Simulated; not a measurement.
Harmonic frequencies (cm⁻¹) at PBE0-D4/def2-TZVP from the program: 167, 171, 254, 497, 676, 696, 756, 844, 880, 902, 949, 967, 1276, 1445, 1448, 2188, 2238, 3046, 3127, 3137, 3930.

Each molecule was computed in one conformer, which needn't be the lowest.

Task: Which molecule is it?
A. `C[SiH2]O`
B. `F[Si](F)(F)[SiH2]Cl`
C. `CO[SiH3]`
D. `C[Si](Cl)(Cl)Cl`

Result: A.

Wall-clock times of runs on species here: PBE0-D4/def2-TZVP vibrational analysis (4 runs), 80 s to 2.1 min each. They ran on 2 to 4 threads (processor not recorded). Development build of the program.
